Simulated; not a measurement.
Input: A basis named .json is the Basis Set Exchange file of that set.

Input:
```yaml
crystal:
  periodic: [false, false, false]
  atoms:
    - {symbol: C, position_ang: [-1.95105108, 0.13248936, -0.04399183]}
    - {symbol: C, position_ang: [-0.50694792, 0.29325068, 0.31313964]}
    - {symbol: C, position_ang: [0.50694792, -0.29325068, -0.31313964]}
    - {symbol: C, position_ang: [1.95105108, -0.13248936, 0.04399183]}
    - {symbol: H, position_ang: [-2.07809854, -0.53645292, -0.89653654]}
    - {symbol: H, position_ang: [-2.40593983, 1.09501804, -0.29633442]}
    - {symbol: H, position_ang: [-2.52350439, -0.27380771, 0.79522323]}
    - {symbol: H, position_ang: [-0.28987359, 0.94664166, 1.15587905]}
    - {symbol: H, position_ang: [0.28987359, -0.94664166, -1.15587905]}
    - {symbol: H, position_ang: [2.07809854, 0.53645292, 0.89653654]}
    - {symbol: H, position_ang: [2.52350439, 0.27380771, -0.79522323]}
    - {symbol: H, position_ang: [2.40593983, -1.09501804, 0.29633442]}
basis:
  gaussian:
    orbitals: cc-pwCVTZ.json
magnetization: {spin_polarized: false}
correlation: {method: ccsd_t, frozen_orbitals: {C: 0, H: 0}}
```

**Question.** What final total energy does it print?

**Answer.** -157.12825 Eh (CCSD(T,full)/cc-pwCVTZ). The run takes very roughly 2.3 core-minutes.
